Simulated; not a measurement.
Nd(CH2SiH3)3 (C₃H₁₅NdSi₃), 22 atoms. Hardware: 4 threads of Arm Neoverse V1 on a shared host.

In the def2 sets Nd takes a core potential; there is no spin–orbit coupling. Correlated methods freeze 22 core orbitals; core or outer-core shells of Nd are correlated, in sets that lack core-valence functions. With an open 4f shell the SCF may have ended on a state above the lowest.

Task: How many basis functions does each of these runs have, and roughly what does it cost? r2SCAN-D4/def2-SVP, charge 0 quartet, relaxation, 26 steps; r2SCAN-D4/def2-TZVP, charge 0 quartet, energy, from earlier orbitals; PBE0-D4/def2-SVP, charge 0 quartet, energy, from earlier orbitals; MP2/def2-SVP, charge 0 quartet, energy, from earlier orbitals; PBE0-D4/def2-TZVP, charge 0 quartet, energy and forces, from earlier orbitals; PBE-D4/def2-TZVP, charge 0 quartet, energy and forces, from earlier orbitals; LC-ωPBE/def2-TZVP, charge 0 quartet, energy, from earlier orbitals; PBE-D4/def2-SVP, charge 0 quartet, energy with a search over starts; revPBE-D4/def2-TZVP, charge 0 quartet, energy, from earlier orbitals; PBE-D4/def2-SVP, charge 0 quartet, energy, from earlier orbitals.

Result: Other jobs shared the machine, so times can vary by a factor of up to 3.

| run | functions | fitting or Cholesky vectors | wall time | peak host memory (GiB) |
| --- | --- | --- | --- | --- |
| MP2/def2-SVP, charge 0 quartet, energy, from earlier orbitals | 249 | 2380 | 57 s | 1.7 |
| PBE-D4/def2-SVP, charge 0 quartet, energy, from earlier orbitals | 249 | 2566 | 62 s | 1.3 |
| revPBE-D4/def2-TZVP, charge 0 quartet, energy, from earlier orbitals | 387 | 2738 | 2.5 min | 2.6 |
| PBE0-D4/def2-SVP, charge 0 quartet, energy, from earlier orbitals | 249 | 2380 | 2.7 min | 1.9 |
| PBE-D4/def2-TZVP, charge 0 quartet, energy and forces, from earlier orbitals | 387 | 2738 | 3.2 min | 2.6 |
| PBE-D4/def2-SVP, charge 0 quartet, energy with a search over starts | 249 | 2566 | 3.3 min | 1.4 |
| r2SCAN-D4/def2-TZVP, charge 0 quartet, energy, from earlier orbitals | 387 | 2738 | 4.8 min | 2.9 |
| PBE0-D4/def2-TZVP, charge 0 quartet, energy and forces, from earlier orbitals | 387 | 2744 | 5.1 min | 3.2 |
| LC-ωPBE/def2-TZVP, charge 0 quartet, energy, from earlier orbitals | 387 | 2738 | 6.6 min | 2.7 |
| r2SCAN-D4/def2-SVP, charge 0 quartet, relaxation, 26 steps | 249 | 2566 | 71 min | 1.5 |
